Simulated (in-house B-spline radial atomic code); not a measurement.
Ionisation energies with and without relativity, with size and susceptibility from the Dirac run. Dirac energy differences include first-order Breit, QED and recoil terms. NIST's values go from ground level to ground level; the uncertainty of those that are theory runs from under 0.1 % in few-electron ions to several per cent in heavy many-electron ones. Computed with a B-spline radial code for spherical atoms: non-relativistic Hartree-Fock and Dirac-Hartree-Fock, averages of the configuration (point nuclei without relativity, finite nuclei with it).

```csv
ion,configuration,configuration after,ionisation non-relativistic (eV),ionisation Dirac Breit and QED (eV),tabulated value (eV),radius at density 0.001 (bohr),diamagnetic susceptibility (10⁻⁶ cm³/mol)
B3+,1s2,1s1,258.13,258.15,259.3744,1.214,-0.22459
O3+,[He] 2s2 2p1,[He] 2s2,77.20,77.19,77.4135,2.325,-2.6813
Cu3+,[Ar] 3d8,[Ar] 3d7,57.49,57.09,57.38,2.582,-9.9924
Ga3+,[Ar] 3d10,[Ar] 3d9,61.42,60.94,63.241,2.511,-9.7039
Br3+,[Ar] 3d10 4s2 4p2,[Ar] 3d10 4s2 4p1,45.21,45.30,47.782,3.309,-15.952
Ag3+,[Kr] 4d8,[Kr] 4d7,50.70,50.02,49,3.043,-20.525
Ho3+,[Xe] 4f10,[Xe] 4f9,46.33,40.96,42.52,3.147,-26.537
Bi3+,[Xe] 4f14 5d10 6s2,[Xe] 4f14 5d10 6s1,37.78,42.56,45.37,3.501,-32.711
Ra3+,[Xe] 4f14 5d10 6s2 6p5,[Xe] 4f14 5d10 6s2 6p4,42.68,43.88,41,3.748,-40.75
Pu3+,[Rn] 5f5,[Rn] 5f4,40.07,32.50,35,3.52,-40.538
```

Time and hardware: 40 timed runs behind this took 0.01 to 2.7 s of wall time each (median 0.18 s), on one thread (processor not recorded).
